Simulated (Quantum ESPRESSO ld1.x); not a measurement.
La36+, 21 electrons, occupied as [Ne] 3s2 3p5 3d4 (not the ground configuration). Method: Dirac Kohn-Sham, LDA (Slater exchange, VWN5 correlation), spin-unpolarised, spherical densities, point nucleus; open shells are shared between the two j in proportion to 2j + 1; computed with ld1.x of Quantum ESPRESSO 7.5.

Unscreened Slater integrals over Kohn-Sham orbitals (cm^-1). Large and small components are both included.

F0(3d5/2,3d5/2): 846750
F2(3d5/2,3d5/2): 436420
F4(3d5/2,3d5/2): 281980
F0(3d5/2,3d3/2): 852210
F2(3d5/2,3d3/2): 438150
G2(3d5/2,3d3/2): 433620
G4(3d5/2,3d3/2): 280090
F0(3d5/2,3p3/2): 783220
F2(3d5/2,3p3/2): 375970
G1(3d5/2,3p3/2): 398680
G3(3d5/2,3p3/2): 267100
F0(3d5/2,3p1/2): 800560
G3(3d5/2,3p1/2): 280910
F0(3d3/2,3d3/2): 857820
F2(3d3/2,3d3/2): 440070
F0(3d3/2,3p3/2): 787410
F2(3d3/2,3p3/2): 375280
G1(3d3/2,3p3/2): 394630
G3(3d3/2,3p3/2): 264340
F0(3d3/2,3p1/2): 805060
G1(3d3/2,3p1/2): 424270
F0(3p3/2,3p3/2): 745960
F2(3p3/2,3p3/2): 374270
F0(3p3/2,3p1/2): 759940
G2(3p3/2,3p1/2): 376830
F0(3p1/2,3p1/2): 775090

Cost: the calculation behind this needed 0.6 s (wall time) on one thread (processor not recorded).
